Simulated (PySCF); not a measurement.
iodine atom (I), doublet (core potentials on I); PySCF with PBE0/def2-SVP, IEF-PCM(dichloromethane).

Input for PySCF:
```python
from pyscf import gto, scf, dft, solvent

mol = gto.M(
    atom='''
I     0.000000    0.000000    0.000000
''',
    basis='def2-svp',
    ecp={'I': 'def2-svp'},
    charge=0,
    spin=1,
    verbose=4,
)

mf = dft.UKS(mol)
mf.xc = 'pbe0'
mf = mf.PCM()
mf.with_solvent.method = 'IEF-PCM'
mf.with_solvent.eps = 8.93
mf.kernel()
```

It wrote (shortened):

```
PySCF version 2.14.0

[INPUT] verbose = 4
[INPUT] num. atoms = 1
[INPUT] num. electrons = 25
[INPUT] charge = 0
[INPUT] spin (= nelec alpha-beta = 2S) = 1
[INPUT] symmetry False subgroup None
[INPUT] Mole.unit = angstrom
[INPUT] Symbol           X                Y                Z      unit          X                Y                Z       unit  Magmom
[INPUT]  1 I      0.000000000000   0.000000000000   0.000000000000 AA    0.000000000000   0.000000000000   0.000000000000 Bohr   0.0

nuclear repulsion = 0
number of shells = 10
number of NR pGTOs = 61
number of NR cGTOs = 26
basis = def2-svp
ecp = {'I': 'def2-svp'}

******** <class 'pyscf.solvent._attach_solvent.PCMUKS'> ********
method = PCMUKS
initial guess = minao
damping factor = 0
level_shift factor = 0
DIIS = <class 'pyscf.scf.diis.CDIIS'>
diis_start_cycle = 1
diis_space = 8
diis_damp = 0
SCF conv_tol = 1e-09
SCF conv_tol_grad = None
SCF max_cycles = 50
direct_scf = True
direct_scf_tol = 1e-13
number electrons alpha = 13  beta = 12
XC library pyscf.dft.libxc version 7.1.2
    S. Lehtola, C. Steigemann, M. J. T. Oliveira, and M. A. L. Marques,  SoftwareX 7, 1–5 (2018)
XC functionals = pbe0
    C. Adamo and V. Barone,  J. Chem. Phys. 110, 6158 (1999)
    M. Ernzerhof and G. E. Scuseria,  J. Chem. Phys. 110, 5029 (1999)
radial grids:
    Treutler-Ahlrichs [JCP 102, 346 (1995); DOI:10.1063/1.469408] (M4) radial grids

becke partition: Becke, JCP 88, 2547 (1988); DOI:10.1063/1.454033
pruning grids: <function nwchem_prune>
grids dens level: 3
symmetrized grids: False
atomic radii adjust function: <function treutler_atomic_radii_adjust>
small_rho_cutoff = 0
******** <class 'pyscf.solvent.pcm.PCM'> (In testing) ********

WARN: PCM is an experimental feature. It is still in testing.
Features and APIs may be changed in the future.

lebedev_order = 29 (302 grids per sphere)
eps = 8.93
frozen = False
Set gradient conv threshold to 3.16228e-05
tot grids = 21960
PCM E_diel = -0.290158054942509
Solvent Energy = -0.290158054942509
init E= -266.857787027026

PCM E_diel = -0.000692901611204713
Solvent Energy = -0.000692901611204713
cycle= 1 E= -296.717686835698  delta_E= -29.9  |g|= 1.81  |ddm|=  5.6
PCM E_diel = -0.0024842281642431
Solvent Energy = -0.0024842281642431
cycle= 2 E= -297.346554258704  delta_E= -0.629  |g|= 1.04  |ddm|= 4.15
PCM E_diel = -0.00153790022905353
Solvent Energy = -0.00153790022905353
cycle= 3 E= -297.683950671929  delta_E= -0.337  |g|= 0.0685  |ddm|= 1.44
PCM E_diel = -0.00162048854742241
Solvent Energy = -0.00162048854742241
cycle= 4 E= -297.685929582578  delta_E= -0.00198  |g|= 0.00446  |ddm|= 0.136
PCM E_diel = -0.00161504719262718
Solvent Energy = -0.00161504719262718
cycle= 5 E= -297.685941261126  delta_E= -1.17e-05  |g|= 0.000245  |ddm|= 0.01
PCM E_diel = -0.00161522641931041
Solvent Energy = -0.00161522641931041
cycle= 6 E= -297.685941292036  delta_E= -3.09e-08  |g|= 2.03e-05  |ddm|= 0.000524
PCM E_diel = -0.00161521471726934
Solvent Energy = -0.00161521471726934
cycle= 7 E= -297.685941292686  delta_E= -6.51e-10  |g|= 1.44e-06  |ddm|= 9.64e-05
PCM E_diel = -0.00161520927714086
Solvent Energy = -0.00161520927714086
Extra cycle  E= -297.68594129269  delta_E= -4.04e-12  |g|= 5.82e-07  |ddm|= 6.09e-06
converged SCF energy = -297.68594129269  <S^2> = 0.7518106  2S+1 = 2.0018098
```
